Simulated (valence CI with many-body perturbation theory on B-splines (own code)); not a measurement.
Results of a calculation; reference values are marked as such.
Sensitivity of CI+MBPT for Rg⁸⁰⁺

Method: valence CI with perturbative core correlation (CI+MBPT): three valence electrons over a frozen Dirac-Fock core [Ar] 3d10, a basis of 6 s, 6 p, 5 d, 3 f, 1 g functions for each j, with the one-electron correlation potential Σ1 (screened to all orders), the two-electron term Σ2, the three-electron term Σ3, Breit, model QED; selected single and double excitations, second order for the rest, scaled by the run's own slope (own B-spline code, finite nucleus).

The last digits are not significant, and no measured levels were compared; by estimate large intervals hold to a few tenths of a per cent, small ones and those within an open d or f shell to about a per cent. The start configuration was taken from a lighter ion of the sequence.

The reference run has the lowest level (4s^2 4p1/2) J=1/2 and an ionisation energy of 7556.88 eV. Its largest variational space holds 3083 state functions.

Levels are named by their leading jj configuration (3d3/2^4 stands for four electrons in 3d with j = 3/2), which in mixed levels can hold well under half, so a name can repeat and another be missing. Letters in brackets count levels of one name in rising energy.

Changed runs:
A. correlating orbitals by l 3 3 3 2 1 → 4 4 0 0 0; scale of Σ2 1 → 0.8
B. shift of the energy in Σ1 (hartree) 0 → 76.544
C. scale of Σ1 1 → 0.8
D. Davidson iteration limit 60 → 1 (bad on purpose)

Excitation energies of the reference run in cm⁻¹, and shifts in cm⁻¹:

```tsv
Level	Reference	A	B	C	D
(4s 4p1/2^2) J=1/2	1677850	+278	-826	+510	-0.6
(4s^2 4p3/2) J=3/2	7373860	-427	+4377	-1433	0
(4s 4p1/2 4p3/2) J=3/2 [a]	8838300	-2037	+3552	-921	+2.9
(4s 4p1/2 4p3/2) J=5/2	8967970	-806	+3559	-923	+6.8
(4s 4p1/2 4p3/2) J=3/2 [b]	9123740	+532	+3613	-911	+2.4
(4s 4p1/2 4p3/2) J=1/2	9149340	+1244	+3553	-928	-0.6
(4s^2 4d3/2) J=3/2	9830290	+2870	+4863	-647	+1.4
(4p1/2^2 4p3/2) J=3/2	10794600	+694	+2815	-405	+2.6
(4s^2 4d5/2) J=5/2	11138000	+2185	+5747	-1118	+2.2
(4s 4p1/2 4d3/2) J=3/2 [a]	11168100	-866	+4072	-119	+4.4
(4s 4p1/2 4d3/2) J=5/2	11295900	+310	+4103	-117	+9.3
(4s 4p1/2 4d3/2) J=1/2	11482000	+2872	+4104	-124	+2.7
Ionisation energy (eV)	7556.88	-0.15	+0.92	-0.55	-7e-05
```

Run D: The Davidson iterations stopped at their limit.

Run times: 5 timed runs behind this (1 unconverged or failed) lasted 18 to 23 s of wall time each (median 22 s), on one thread of Arm Neoverse V2. The hosts were shared with other jobs, which can slow a run.
